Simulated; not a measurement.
C₄H₅ (SMILES C1=CC[CH-]1), charge -1, singlet, geometry from GFN2-xTB (a gas-phase anion, which may not be bound at this level); CCSD/3-21G.

This input is right and runs as meant.

Here is a job for the program.
Input:
```yaml
crystal:
  periodic: [false, false, false]
  atoms:
    - {symbol: C, position_ang: [-0.00335947, -0.71313637, 0.73014498]}
    - {symbol: C, position_ang: [0.05807930, 0.67991703, 0.79159473]}
    - {symbol: C, position_ang: [-0.05867858, -0.80712934, -0.66134835]}
    - {symbol: C, position_ang: [0.00338121, 0.71775244, -0.73487114]}
    - {symbol: H, position_ang: [-0.00697050, -1.47967539, 1.51496629]}
    - {symbol: H, position_ang: [-0.48704778, 1.36116449, 1.45853372]}
    - {symbol: H, position_ang: [0.48642934, -1.49244489, -1.32412223]}
    - {symbol: H, position_ang: [0.89376966, 1.13784104, -1.23176299]}
    - {symbol: H, position_ang: [-0.88271553, 1.20869220, -1.17073608]}
basis:
  gaussian:
    orbitals: 3-21G.json
total_charge: -1
magnetization: {spin_polarized: false}
correlation: {method: ccsd}
```
The basis file holds 3-21G in the JSON format of the Basis Set Exchange.

It converges to -153.72087 Eh.

Edit:
```diff
 magnetization: {spin_polarized: false}
-correlation: {method: ccsd}
+correlation: {method: ccsdt_}
```

Q: What happens when this is run?

A: The method is typed in another program's spelling. The program stops before any SCF cycle: `Error: YAML parse error: error: line 18 column 23: unknown variant 'ccsdt_', expected one of mp2, rpa, ccsd, ccsd_t, bccd, bccd_t, ccsdt, ccsdt_q, ccsdt_q_b, ccsdtq, fci, sc_nevpt2, fic_nevpt4_sd, fic_mrcisd_q, fic_mrcisd_q_relaxed`.

Edit:
Input:
```diff
   atoms:
-    - {symbol: C, position_ang: [-0.00335947, -0.71313637, 0.73014498]}
-    - {symbol: C, position_ang: [0.05807930, 0.67991703, 0.79159473]}
-    - {symbol: C, position_ang: [-0.05867858, -0.80712934, -0.66134835]}
-    - {symbol: C, position_ang: [0.00338121, 0.71775244, -0.73487114]}
-    - {symbol: H, position_ang: [-0.00697050, -1.47967539, 1.51496629]}
-    - {symbol: H, position_ang: [-0.48704778, 1.36116449, 1.45853372]}
-    - {symbol: H, position_ang: [0.48642934, -1.49244489, -1.32412223]}
-    - {symbol: H, position_ang: [0.89376966, 1.13784104, -1.23176299]}
-    - {symbol: H, position_ang: [-0.88271553, 1.20869220, -1.17073608]}
+    - {symbol: C, position_ang: [-0.00634848, -1.34763243, 1.37977404]}
+    - {symbol: C, position_ang: [0.10975397, 1.28485697, 1.49589724]}
+    - {symbol: C, position_ang: [-0.11088645, -1.52525340, -1.24976725]}
+    - {symbol: C, position_ang: [0.00638956, 1.35635554, -1.38870519]}
+    - {symbol: H, position_ang: [-0.01317234, -2.79618124, 2.86287138]}
+    - {symbol: H, position_ang: [-0.92038691, 2.57222810, 2.75622927]}
+    - {symbol: H, position_ang: [0.91921823, -2.82031210, -2.50222837]}
+    - {symbol: H, position_ang: [1.68897988, 2.15020794, -2.32769470]}
+    - {symbol: H, position_ang: [-1.66809060, 2.28409723, -2.21237056]}
 basis:
```

Q: What happens when this is run?

A: Coordinates in bohr were typed under position_ang. The run ends without an error, but with the wrong result: -152.69344 Eh against -153.72087 Eh for the correct input (644.7 kcal/mol). At this stretched geometry the restricted Hartree–Fock reference is a saddle point, not a minimum, and the T1 diagnostic is 0.086 against 0.015, so the number is not a reliable energy even for the stretched molecule.

Edit:
```diff
 correlation: {method: ccsd}
+kpoints:
+  mp_grid: {grid: [1, 1, 1]}
```

Q: What happens when this is run?

A: A plane-wave key was typed in a Gaussian-basis run. The program stops before any SCF cycle: `Error: invalid value for 'basis.gaussian': such a run doesn't read kpoints; remove what it names`.

Edit:
```diff
 crystal:
-  periodic: [false, false, false]
   atoms:
```

Q: What happens when this is run?

A: periodic was left out. The program stops before any SCF cycle: `Error: YAML parse error: error: line 2 column 3: crystal: missing field 'lattice' (a structure is typed as 'lattice' and 'atoms', a molecule's as 'atoms' in Å alone, or read from a run's directory, 'checkpoint')`.
